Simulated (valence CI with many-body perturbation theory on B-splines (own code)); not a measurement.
## Missing levels of Cf²⁶⁺

Level of theory: relativistic CI+MBPT: four valence electrons over a frozen Dirac-Fock core [Xe] 4f14, a basis of 7 s, 7 p, 8 d, 6 f, 4 g, 1 h functions for each j, with the one-electron correlation potential Σ1, the two-electron term Σ2, the three-electron term Σ3, Breit, model QED; selected CI, second order for the rest, scaled by the run's own slope (own B-spline code, finite nucleus).

The last digits are not significant, and no measured levels were compared; by estimate large intervals hold to a few tenths of a per cent, small ones and those within an open d or f shell to about a per cent. Excitations out of the core, of the other parity, are not computed and may begin above about 93 eV (a cautious bound); beyond it only levels of the ground parity were kept, without lifetimes.

| Level | E (cm⁻¹) |
| --- | --- |
| (5d3/2^4) J=0 | 0.0 |
| (5d3/2^3 5d5/2) J=1 | ? |
| (5d3/2^3 5d5/2) J=4 | 139340 |
| (5d3/2^3 5d5/2) J=2 | 142390 |
| (5d3/2^3 5d5/2) J=3 | 149140 |
| (5d3/2^2 5d5/2^2) J=0 [a] | 244550 |
| (5d3/2^2 5d5/2^2) J=2 [a] | 245590 |
| (5d3/2^2 5d5/2^2) J=4 [a] | 251760 |
| (5d3/2^2 5d5/2^2) J=3 [a] | 253720 |
| (5d3/2^2 5d5/2^2) J=5 | 263890 |
| (5d3/2^2 5d5/2^2) J=1 | ? |
| (5d3/2^2 5d5/2^2) J=6 | ? |
| (5d3/2^2 5d5/2^2) J=3 [b] | 278310 |
| (5d3/2^2 5d5/2^2) J=4 [b] | 280810 |
| (5d3/2^2 5d5/2^2) J=2 [b] | 282560 |
| (5d3/2^2 5d5/2^2) J=2 [c] | ? |
| (5d3/2^2 5d5/2^2) J=4 [c] | 316340 |
| (5d3/2^2 5d5/2^2) J=2 [d] | 339670 |
| (5d3/2^2 5d5/2^2) J=0 [b] | ? |
| (5d3/2 5d5/2^3) J=4 [a] | ? |

Levels are named by their leading jj configuration (3d3/2^4 stands for four electrons in 3d with j = 3/2), which in mixed levels can hold well under half, so a name can repeat and another be missing. Letters in brackets count levels of one name in rising energy.

The levels stand in rising order. What does the calculation give for the missing energies?

(5d3/2^3 5d5/2) J=1 112940; (5d3/2^2 5d5/2^2) J=1 270860; (5d3/2^2 5d5/2^2) J=6 271690; (5d3/2^2 5d5/2^2) J=2 [c] 307560; (5d3/2^2 5d5/2^2) J=0 [b] 369840; (5d3/2 5d5/2^3) J=4 [a] 384450.

Time and hardware: the calculation behind this took 3.9 min of wall time on one thread of Intel Xeon at 2.3 GHz. The host was shared, so the time is rough.
